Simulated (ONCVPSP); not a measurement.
# Configuration tests for Br (ONCV)

```
Element                 : bromine
Generator               : ONCVPSP 4.0.1
Type                    : optimised norm-conserving Vanderbilt (ONCV)
Functional              : Wu-Cohen
Relativity              : scalar-relativistic
Frozen core             : [Ar] 3d10
Valence charge          : 7
Reference configuration : 4s2 4p5
Partial waves           : 4s: rc 1.45 bohr, ncon 4, nbas 8, qcut 5 1/bohr, 2 projectors, debl 0.4 Ha; 4p: rc 1.85 bohr, ncon 3, nbas 7, qcut 4.3 1/bohr, 3 projectors, debl 0.7 Ha; d scattering state at 0.07 Ha: rc 1.45 bohr, ncon 3, nbas 6, qcut 7.2 1/bohr, 2 projectors, debl 2.9 Ha
Local potential         : polynomial inside 1.40 bohr (lpopt 5, dvloc0 6 Ha)
Core correction         : none
```

In the s channel the program set the typed energies aside and used -0.741, 0.250 Ha.

Energies are relative to the spin-unpolarised reference configuration 4s2 4p5; without spin polarisation the order of configurations can differ from experiment.

| valence configuration | charge | ΔE all-electron (eV) | error AE − PS (meV) |
| --- | --- | --- | --- |
| 4s2 4p4 | +1 | 12.561 | -3.2 |
| 4s2 4p3 | +2 | 35.355 | -16 |
| 4s2 4p2 | +3 | 69.408 | -46 |
| 4s1 4p6 | 0 | 12.398 | +8.9 |

Levels in the configuration 4s2 4p4:

```json
{"level": "4s", "all-electron (eV)": "-30.441", "pseudo (eV)": "-30.441"}
{"level": "4p", "all-electron (eV)": "-17.490", "pseudo (eV)": "-17.494"}
```

Note: no bound ghost flagged; GHOST(+) flagged for d at 104.9 eV.

Run time: the ONCVPSP run behind this needed 4 s on one thread (processor not recorded).
